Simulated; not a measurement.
Isolated molecules relaxed with PBE0-D4/def2-TZVP; ΔE leaves out vibrations. CBS: MP2 limit from def2 TZ/QZ plus the TZ coupled-cluster correction, frozen cores. This one scheme is used for every species. DFT in def2-TZVPP. B3LYP here is the variant with VWN-RPA as its local correlation; programs differ in this. For Ge outer-core shells are correlated without core-valence functions, which leaves a few kJ/mol of doubt a bond. Scalar relativity is left out up to krypton. Each species was taken in one conformer, which may not be the lowest.

Reaction (cleavage of the Ge–Al bond): `[CH3][AlH][GeH3]` + `BNC=C` → `B[N]([GeH3])C=C` + `[CH3][AlH2]`

```
          level  ΔE (kcal/mol)  difference from CCSD(T)/CBS
        PBE0-D4           11.2                          3.7
        ωB97M-V            8.0                          0.5
            PBE           13.4                          5.9
         r2SCAN           10.8                          3.3
           PBE0           12.5                          5.0
          B3LYP           11.4                          3.9
CCSD/def2-TZVPP            7.2                         -0.3
  HF/def2-QZVPP            7.7                          0.2
  MP2/CBS(def2)            5.6                         -1.9
 CCSD/CBS(def2)            8.0                          0.5
    CCSD(T)/CBS            7.5                            0
```

Largest T1 diagnostic among the species: 0.013.

From PBE to PBE0 (25 % exact exchange), in def2-TZVPP and without D4, ΔE moves by −0.9 kcal/mol. In def2-TZVPP, CCSD(T) changes the Hartree–Fock value by −1.2 kcal/mol (the triples alone add −0.5 kcal/mol) and MP2 changes it by −3.0 kcal/mol. The D4 term adds −2.4 kcal/mol with B3LYP and −1.2 kcal/mol with PBE0; it sums over pairs of atoms, weighted by their polarisabilities, and B3LYP, whose exchange is more repulsive, gets the larger term.

CCSD(T)/CBS has its own doubt, a few kJ/mol and more with outer-core shells, so smaller differences from it don't rank the levels.

Wall times of runs on species here (7 to 13 atoms): PBE0-D4/def2-TZVPP single point (4 runs), 1.2 to 9 s each on 2 to 4 threads, plus one NVIDIA H100 GPU for one of the runs; wB97M-V/def2-TZVPP single point (4 runs), 3.9 to 11 s each on 2 to 4 threads, plus one NVIDIA H100 GPU for one of the runs; CCSD(T)/def2-TZVPP single point (4 runs), 6 to 45 s each on 2 to 4 threads, plus one NVIDIA H100 GPU for one of the runs; CCSD(T)/def2-QZVPP single point, 6.2 min on 2 threads. They ran on AMD EPYC 7R13 or AMD EPYC 7R43 (where recorded). Some hosts and some GPUs were shared, so the times are rough. The program was a development build.
